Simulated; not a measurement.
Au IV, configuration [Xe] 4f14 5d8. Calculated with a radial shooting solver on a logarithmic mesh with Libxc functionals: scalar-relativistic Kohn-Sham, r2SCAN, spin-unpolarised, spherical densities, finite nucleus; meta-GGA in the generalised Kohn-Sham scheme; Fermi nuclear charge, rms radius 5.4371 fm.

Normalised radial functions P(r) = r R(r), r in bohr:

```
   r/bohr * 6s, o 6p (the largest magnitude, 0.781, reaches the edge; | marks zero, & curves that meet)
  0.00248                             o *
 0.002887                             o *
 0.003361                             o *
 0.003913                             o  *
 0.004555                             o  *
 0.005303                             o  *
 0.006173                             |o *
 0.007187                             |o *
 0.008367                             |o *
  0.00974                             |o *
  0.01134                             |o*
   0.0132                             | &
  0.01537                             |*o
  0.01789                             |*o
  0.02083                             *  o
  0.02405                            *|  o
    0.028                           * |  o
   0.0326                          *  |   o
  0.03795                         *   |   o
  0.04418                        *    |  o
  0.05143                         *   |  o
  0.05987                          *  | o
   0.0697                           * o
  0.08115                            o*
  0.09447                          o  |  *
     0.11                         o   |    *
    0.128                        o    |     *
    0.149                        o    |     *
   0.1735                          o  |   *
    0.202                            o*
   0.2352                         *   |  o
   0.2716                     *       |    o
   0.3162                    *        |      o
   0.3681                     *       |      o
   0.4285                          *  |    o
   0.4988                             o  *
   0.5807                        o    |         *
    0.676                   o         |             *
    0.787                 o           |             *
   0.9162                  o          |         *
    1.067                     o       | *
    1.242                     *      o|
    1.446            *                |      o
    1.683     *                       |             o
    1.959  *                          |                   o
    2.281   *                         |                       o
    2.655       *                     |                       o
    3.066            *                |                     o
     3.57                  *          |                o
    4.156                       *     |           o
    4.838                          *  |      o
    5.632                            *|   o
    6.557                             * o
    7.633                             *o
    8.886                             &
```

6s (empty): eigenvalue -32.604 eV, 5 radial nodes at r = 0.0198, 0.0794, 0.205, 0.464, 1.10 bohr, <r> = 2.27 bohr, 90 % of the charge inside 3.25 bohr. 6p (empty): eigenvalue -22.658 eV, 4 radial nodes at r = 0.0726, 0.209, 0.501, 1.27 bohr, <r> = 2.81 bohr, 90 % of the charge inside 4.03 bohr.

Time and hardware: the run behind this took 0.15 s on one thread (processor not recorded).
